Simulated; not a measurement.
The gradient vanishes at this geometry of CH4BO (charge +1) (point group C1).

```xyz
7

C     -0.5759    -0.5771     0.0330
B      0.8919    -0.2109    -0.0069
O      0.0217     0.8538    -0.4206
H     -1.1324    -0.9665    -0.8240
H     -1.1249    -0.5120     0.9799
H      2.0571    -0.2843     0.1723
H     -0.1374     1.6968     0.0664
```
Charge +1, spin multiplicity 1.

Problem. A frequency calculation with PBE/def2-TZVP, restricted as run follows. What does it show?

Solution. Minimum. Vibrational wavenumbers (cm⁻¹): 469, 542, 577, 729, 831, 933, 981, 1050, 1129, 1219, 1379, 2774, 3049, 3152, 3539. Another start of this set ends 60.5 kcal/mol lower at this level ([H]/[O+]=B/C; Cs).
